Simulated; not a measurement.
Candidate structures and what became of them. GeF3Cl. Multiplicity 1 throughout.

Calculation: PBE0-D3(BJ)/def2-TZVP, restricted as run.

|  | start | first stationary point | final structure | point group | ΔE (kcal/mol) |
|---|---|---|---|---|---|
| A | tetrahedral | minimum | same bonds, tetrahedral | C3v | 0.0 |
| B | trigonal monopyramidal, Cl at the apex | minimum | same bonds, tetrahedral | C3v | 0.0 |
| C | trigonal monopyramidal, F at the apex | minimum | same bonds, tetrahedral | C3v | 0.0 |
| D | seesaw, trans F/F | minimum | same bonds, tetrahedral | C3v | 0.0 |
| E | square pyramidal with the centre at the apex | minimum | same bonds, tetrahedral | C3v | 0.0 |
| F | square planar, trans Cl/F, F/F | first-order saddle (C2v; square planar, trans Cl/F, F/F; against the end: Cl–Ge 2.13 against 2.09 Å; sorted bond angles differing by up to 70°) | same bonds, tetrahedral | C3v | 0.0 |
| G | square pyramidal with the centre at the apex | minimum | same bonds, tetrahedral | C3v | 0.0 |
| H | square planar, trans Cl/F, F/F | first-order saddle (C2v; square planar, trans Cl/F, F/F; against the end: Cl–Ge 2.13 against 2.09 Å; sorted bond angles differing by up to 70°) | same bonds, tetrahedral | C3v | 0.0 |
| I | seesaw, trans Cl/F | minimum | same bonds, tetrahedral | C3v | 0.0 |

A symmetric start tends to keep its symmetry and may stop on a saddle point; such points were followed down their imaginary modes. ΔE is the electronic energy of the final structure above the lowest one found. Bonds are judged by distance (1.2 times the sum of covalent radii, 1.32 for bridging hydrogen, 1.5 where pieces are held stiffly; atoms across a flat four-ring of two O, N, S or halogen bridges, and doubly bridged s-block atoms, are not joined). A few starts can't show that the lowest structure is among them.
